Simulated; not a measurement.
Cost against result

Saddle point of CH5BF2O, singlet (CH₃BF₂ ([CH3][B]([F])[F]) + H₂O → BHOF₂ ([OH][B]([F])[F]) + CH₄; bonds formed: B1–O6, C2–H5; bonds broken: B1–C2, H5–O6), PBE0-D4/def2-TZVP structure:

```csv
atom,x (Å),y (Å),z (Å)
B1,-0.0089,-0.7485,0.3020
C2,0.6826,0.7583,-0.3620
F3,-0.1633,-1.6596,-0.6938
F4,0.7280,-1.1256,1.3600
H5,-0.6244,0.5644,0.1023
O6,-1.3841,-0.1815,0.7238
H7,1.5143,0.1983,-0.7945
H8,1.0811,1.4437,0.3851
H9,0.2532,1.3180,-1.2004
H10,-2.0786,-0.5674,0.1775
```

Barriers are electronic and count from the start structure reached by relaxing down the imaginary mode.

Program: an electronic-structure code. Basis: as named in each row. Cores are frozen in the correlated methods. B3LYP uses VWN-RPA correlation. Extrapolation: Hartree–Fock as exp(−7.88 √X), correlation as X^−2.97.

Times are rough, for one single point on 4 threads of a shared host (Arm Neoverse N1).

The estimate by CCSD(T) at an estimated basis limit (MP2 extrapolated from triple and quadruple zeta, plus CCSD(T) − MP2 in triple zeta) is 1.515 eV.

| method | basis | time (s) | barrier (eV) | method less estimate |
| --- | --- | --- | --- | --- |
| HF | STO-3G | under 1 | 2.786 | 1.271 |
| PBE-D4 | STO-3G | under 1 | 1.393 | -0.122 |
| SPW92 | def2-SVP | under 1 | 0.727 | -0.788 |
| B3LYP-D4 | 6-31G | under 1 | 1.659 | 0.143 |
| PBE-D4 | def2-SVP | under 1 | 1.059 | -0.456 |
| PBE0-D4 | def2-SVP | 1 | 1.230 | -0.285 |
| SPW92 | def2-TZVPP | 1 | 0.883 | -0.632 |
| PBE-D4 | def2-TZVPP | 2 | 1.187 | -0.328 |
| BLYP-D4 | def2-TZVPP | 2 | 1.415 | -0.100 |
| BHLYP-D4 | def2-TZVPP | 3 | 1.666 | 0.151 |
| B3LYP-D4 | def2-TZVPP | 3 | 1.493 | -0.022 |
| PBE0-D4 | def2-TZVPP | 3 | 1.317 | -0.198 |
| CAM-B3LYP-D4 | def2-TZVPP | 3 | 1.486 | -0.029 |
| wB97M-V | def2-SVP | 5 | 1.356 | -0.159 |
| r2SCAN-D4 | def2-TZVPP | 5 | 1.288 | -0.227 |
| r2SCAN0-D4 | def2-TZVPP | 6 | 1.378 | -0.137 |
| B2PLYP | def2-TZVPP | 6 | 1.509 | -0.006 |
| PBE-QIDH | def2-TZVPP | 6 | 1.413 | -0.102 |
| RPA on PBE | def2-TZVPP | 6 | 1.498 | -0.017 |
| CCSD(T) | def2-SVP | 7 | 1.552 | 0.037 |
| wB97X-V | def2-TZVPP | 9 | 1.464 | -0.051 |
| wB97M-V | def2-TZVPP | 10 | 1.461 | -0.055 |
| B97M-V | def2-TZVPP | 11 | 1.469 | -0.046 |
| MP2 | def2-QZVPP | 25 | 1.432 | -0.083 |
| CCSD(T) | def2-TZVPP | 190 | 1.511 | -0.004 |

All methods are single points on the PBE0-D4 structures.

No T1 diagnostic of these runs exceeds 0.012.

The step is the kind of ligand exchange by which a precursor binds to a hydroxyl group, or is hydrolysed, in atomic layer deposition of oxides.

Labels in which every atom is bracketed show which atoms are joined, not bond orders.
